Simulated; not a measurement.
Consider the cleavage of the B–B bond: `ClB(Cl)B1CN1` + `O[SiH3]` → `[SiH3]OB(Cl)Cl` + `B1CN1`.

Isolated molecules relaxed with PBE0-D4/def2-TZVP; ΔE leaves out vibrations. CCSD(T)/CBS adds triple-zeta CCSD(T) − MP2 to the extrapolated MP2 energy (def2 sets, frozen cores). This one scheme is used for every species. Functionals use def2-TZVPP. Each species was taken in one conformer, which may not be the lowest.

`ClB(Cl)B1CN1`:

Cartesian coordinates in Å:
```
Cl -0.057 -0.515 -3.019
B -0.615 -0.900 -1.408
Cl -1.901 -2.069 -1.227
B 0.024 -0.133 -0.086
C 0.056 1.049 0.960
N 0.942 -0.097 0.895
H -0.656 1.080 1.783
H 0.473 2.017 0.689
H 1.733 -0.432 1.413
```

`O[SiH3]`:

Z-matrix (Å, degrees):
```
Si
O 1 1.648
H 1 1.489 2 111.7
H 1 1.489 2 111.7 3 120.9
H 1 1.481 2 105.9 3 -119.6
H 2 0.957 1 117.9 3 -60.5
```

`[SiH3]OB(Cl)Cl`:

```xyz
8

Si   -0.773   -0.835   -0.558
O    -0.339    0.643    0.082
B     0.780    1.096    0.645
Cl    2.194    0.056    0.833
Cl    0.868    2.749    1.214
H     0.124   -1.163   -1.690
H    -2.168   -0.675   -1.023
H    -0.686   -1.872    0.496
```

`B1CN1`:

Z-matrix (Å, degrees):
```
C
N 1 1.467
B 1 1.562 2 52.5
H 1 1.090 2 116.6 3 110.6
H 1 1.090 2 116.6 3 -110.6
H 2 1.002 1 135.2 3 180.0
H 3 1.183 1 155.2 2 -180.0
```

(1) Is it downhill or uphill in electronic energy at CCSD(T)/CBS, and by how much? (Best estimate.)

(2) What do these levels give: B2PLYP, CCSD/def2-SVP, CCSD(T)/def2-SVP, MP2/def2-TZVPP, SCS-MP2/def2-QZVPP, CCSD/CBS(def2)? (An estimate is asked.)

Largest T1 diagnostic among the species: 0.014.

Results:

(1) The calculation gave: Downhill: ΔE = -131.6 kJ/mol.

(2) The program gave: B2PLYP -132.9, CCSD/def2-SVP -149.6, CCSD(T)/def2-SVP -148.1, MP2/def2-TZVPP -133.5, SCS-MP2/def2-QZVPP -135.9, CCSD/CBS(def2) -134.1 kJ/mol.

In def2-TZVPP, CCSD(T) changes the Hartree–Fock value by +18.2 kJ/mol (the triples alone add +2.4 kJ/mol) and MP2 changes it by +15.7 kJ/mol. From BLYP to BHLYP (50 % exact exchange), in def2-TZVPP and without D4, ΔE moves by −15.3 kJ/mol. At CCSD(T), def2-SVP lies −16.4 kJ/mol from the extrapolated value and def2-TZVPP +0.7 kJ/mol.

Wall-clock times of runs on species here (6 to 9 atoms): CCSD(T)/def2-SVP single point (4 runs), 0.4 to 5.5 s each on 2 to 4 threads; PBE0-D4/def2-TZVPP single point (4 runs), 1 to 3.8 s each on 2 to 4 threads; MP2/def2-QZVPP single point (3 runs), 4.3 to 20 s each on 2 to 4 threads; CCSD(T)/def2-TZVPP single point (4 runs), 5.5 s to 2.6 min each on 2 to 4 threads; PBE0-D4/def2-TZVP vibrational analysis (4 runs), 22 s to 2.6 min each on 2 to 4 threads; CCSD(T)/def2-QZVPP single point, 8.6 min on 2 threads. They ran on Arm Neoverse V2 or Intel Xeon Platinum 8581C (where recorded). Some hosts were shared, and the program was a development build.
